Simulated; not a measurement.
Candidate structures and what became of them. H8OSi3, drawn as O[SiH2][SiH2][SiH3]. Multiplicity 1 throughout.

Start A:

```xyz
12

O      2.0694     0.0584     1.3146
Si     0.4172     0.3692     1.6587
Si    -0.8683    -0.6879     0.1705
Si    -0.3751     0.0559    -1.8754
H      2.2040     0.4084     0.3980
H      0.1601     1.8152     1.5854
H      0.0966    -0.1176     3.0085
H     -0.6140    -2.1342     0.2430
H     -2.2833    -0.4183     0.4646
H      0.0909    -1.0678    -2.7013
H      0.6813     1.0746    -1.7851
H     -1.5787     0.6440    -2.4815
```
Charge 0, spin multiplicity 1.

Method: PBE/def2-TZVP, restricted.

```json
[
 {"": "A", "start": "torsions set: O1-Si2-Si3-Si4 = -60 deg, H5-O1-Si2-Si3 = 60 deg, Si2-Si3-Si4-H10 = 120 deg", "first stationary point": "minimum", "final structure": "same bonds", "point group; torsions O1-Si2-Si3-Si4, H5-O1-Si2-Si3, Si2-Si3-Si4-H10 (°)": "C1; -58, 56, 174", "ΔE (kcal/mol)": "0.1"},
 {"": "B", "start": "torsions set: O1-Si2-Si3-Si4 = 120 deg, H5-O1-Si2-Si3 = 60 deg, Si2-Si3-Si4-H10 = -120 deg", "first stationary point": "minimum", "final structure": "same bonds", "point group; torsions O1-Si2-Si3-Si4, H5-O1-Si2-Si3, Si2-Si3-Si4-H10 (°)": "C1; 58, 60, -61", "ΔE (kcal/mol)": "0.1"},
 {"": "C", "start": "torsions set: O1-Si2-Si3-Si4 = 0 deg, H5-O1-Si2-Si3 = 120 deg, Si2-Si3-Si4-H10 = -60 deg", "first stationary point": "minimum", "final structure": "same bonds", "point group; torsions O1-Si2-Si3-Si4, H5-O1-Si2-Si3, Si2-Si3-Si4-H10 (°)": "C1; 53, 178, -64", "ΔE (kcal/mol)": "0.2"},
 {"": "D", "start": "force-field geometry of the drawing", "first stationary point": "minimum", "final structure": "same bonds", "point group; torsions O1-Si2-Si3-Si4, H5-O1-Si2-Si3, Si2-Si3-Si4-H10 (°)": "C1; 180, 57, -60", "ΔE (kcal/mol)": "0.0"},
 {"": "E", "start": "torsions set: O1-Si2-Si3-Si4 = 0 deg, H5-O1-Si2-Si3 = 0 deg, Si2-Si3-Si4-H10 = -120 deg", "first stationary point": "minimum", "final structure": "same bonds", "point group; torsions O1-Si2-Si3-Si4, H5-O1-Si2-Si3, Si2-Si3-Si4-H10 (°)": "C1; 57, -56, -54", "ΔE (kcal/mol)": "0.1"}
]
```

ΔE is the electronic energy of the final structure above the lowest one found. Bonds are judged by distance (1.2 times the sum of covalent radii, 1.32 for bridging hydrogen, 1.5 where pieces are held stiffly; atoms across a flat four-ring of two O, N, S or halogen bridges, and doubly bridged s-block atoms, are not joined). An optimiser finds the nearest stationary point, so a lower structure may exist.
